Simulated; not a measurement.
Reactions of CH4F2Si (`C[SiH](F)F`).

Computed with an electronic-structure code on PBE0-D4/def2-TZVP structures; ΔE is electronic, products minus reactants. CBS: MP2 limit from def2 TZ/QZ plus the TZ coupled-cluster correction, frozen cores. This one scheme is used for every species, atoms too. Open shells (•) are unrestricted, without spin–orbit coupling. Spin–orbit coupling would lower the free atoms: a little for C, F, Si. Each species was taken in one conformer, which may not be the lowest.

Order these by ΔE at CCSD(T)/CBS, lowest first. (Best estimate.)
A. `C[SiH](F)F` + `N[SiH2][SiH2]N` → `CN[SiH2][SiH2]N` + `F[SiH2]F`
B. `C[SiH](F)F` + `N[SiH3]` → `C[SiH](F)N[SiH3]` + H–F
C. `C[SiH](F)F` + `BBO` → `BBO[SiH](C)F` + H–F
D. `C[SiH](F)F` + `[OH]`• → `C[Si](F)F`• + H₂O
E. `C[SiH](F)F` → `[CH2]` (triplet) + `F[SiH2]F`
F. `C[SiH](F)F` → H• + `C[Si](F)F`•
G. `C[SiH](F)F` + `N[SiH](Cl)Cl` → `F[SiH](F)N[SiH](Cl)Cl` + CH₄
H. `C[SiH](F)F` → C• + 2 F• + 4 H• + Si•

D (-98.9 kJ/mol), G (-73.5 kJ/mol), C (+45.7 kJ/mol), B (+73.2 kJ/mol), A (+98.8 kJ/mol), F (+430.7 kJ/mol), E (+492.7 kJ/mol), H (+3158.9 kJ/mol).

Largest T1 diagnostic: 0.013, for `BBO`.

Wall-clock times of runs on species here: PBE0-D4/def2-TZVP vibrational analysis (13 runs), 0.8 s to 3.7 min each. They ran on 2 to 4 threads of various AMD EPYC, Arm Neoverse and Intel Xeon processors (where recorded). Some shared hosts; development build.
